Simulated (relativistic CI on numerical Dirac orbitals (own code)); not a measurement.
**Md³⁺: resonant inelastic scattering at the O4,5 edge**

Computed with this model: Dirac-Coulomb-Breit CI, KLI orbitals optimised for each configuration, model QED, Kramers-Heisenberg scattering through one core-hole configuration in a parametric crystal field, unscaled Slater integrals; configurations [Rn] 5f12 → [Xe] 4f14 5d9 5f13 6s2 6p6; 80 K; core-hole width 0.6 eV; summed over polarisations. Incident energies are the highest absorption maxima for each field (at most a few, so the weaker spin-orbit partner edge can be absent), on the computed scale of the free ion. Intensities are in per cent of the strongest line above 0.02 eV; levels within 1 cm⁻¹ are merged; final levels count from the ground level, the first row holds all elastic scattering, lines under 0.4 are left out and each table stops after 24 rows. The scale of the Slater integrals is a model choice and moves the terms in proportion.

Field parameters in Wybourne normalisation; cubic f-shell fields have B⁴₄ = √(5/14) B⁴₀ and B⁶₄ = −√(7/2) B⁶₀. The field is a parameter set, without covalency.

S is read from ⟨S²⟩ = S(S + 1).

Oh, B40 = -3510, B60 = 300 cm⁻¹:

```csv
Final level (eV),Degeneracy,Irrep,S,138 eV,143.1 eV,147 eV
0.000,2,E,0.98,85.0,159.0,597.1
0.002,3,T2,0.98,2.0,67.5,253.8
0.007,1,A2,0.98,9.9,27.7,105.5
0.091,3,T2,0.98,19.2,29.6,100.0
0.095,3,T1,0.98,8.7,16.1,51.1
0.100,1,A1,0.97,2.5,1.2,3.3
0.541,1,A1,0.74,0.2,2.5,15.5
0.583,3,T1,0.75,0.2,5.7,28.1
0.611,2,E,0.75,0.2,3.7,17.8
0.669,3,T2,0.76,0.2,0.2,3.4
1.891,3,T2,0.96,1.4,15.4,65.2
1.900,3,T1,1.00,1.9,29.5,86.7
1.971,2,E,0.99,0.2,4.6,12.7
1.981,3,T1,1.00,0.2,4.3,11.1
2.076,3,T2,0.71,0.2,3.8,10.9
2.458,1,A1,0.80,0.0,0.6,5.4
2.470,3,T1,0.82,0.0,1.1,14.9
2.500,2,E,0.80,0.0,0.7,8.8
2.532,3,T2,0.82,0.0,0.4,0.3
2.667,3,T1,0.99,0.0,0.0,0.7
2.685,3,T2,0.98,0.0,0.0,0.8
4.094,2,E,0.92,0.0,0.2,1.4
4.183,1,A1,0.73,0.0,1.6,0.1
4.222,3,T2,0.94,0.0,0.1,1.3
```

Oh, B40 = 5190, B60 = 1380 cm⁻¹:

```csv
Final level (eV),Degeneracy,Irrep,S,138.1 eV,143.2 eV,147.1 eV
0.000,1,A1,0.98,9.8,17.6,56.9
0.051,3,T1,0.98,1.0,31.6,100.0
0.093,3,T2,0.98,14.4,12.0,39.1
0.241,3,T2,0.98,0.6,0.3,0.8
0.248,2,E,0.98,1.0,1.9,4.8
0.594,3,T2,0.73,0.2,1.6,10.5
0.753,2,E,0.77,0.1,1.2,2.1
0.764,3,T1,0.76,0.0,0.0,6.8
0.776,1,A1,0.75,0.3,0.2,5.0
1.888,2,E,0.90,0.2,3.8,9.8
1.959,3,T1,0.99,0.5,5.2,16.4
2.039,3,T2,0.99,0.1,0.8,5.6
2.189,2,E,0.76,0.1,2.3,5.3
2.249,3,T2,0.69,0.0,0.4,1.0
2.503,3,T2,0.84,0.0,0.6,3.2
2.585,2,E,0.81,0.0,0.0,2.9
2.626,3,T1,0.80,0.0,0.3,0.4
2.702,1,A1,0.78,0.0,0.8,0.4
2.810,3,T2,0.96,0.0,0.2,0.7
4.320,3,T2,0.83,0.0,1.0,0.1
4.456,3,T1,0.71,0.0,0.1,0.6
4.483,2,E,0.80,0.0,0.3,0.5
4.714,1,A1,0.86,0.0,0.2,0.5
4.831,2,E,0.13,0.0,0.2,0.7
```

For the first field the strongest loss at the lowest incident energy is the level at 0.09 eV (S = 0.98, against 0.98 in the thermal ground state). Levels of other spin, the first over 8 % at 4.77 eV, appear because spin-orbit coupling of the core hole, and in heavier ions of the valence shell too, mixes spins.
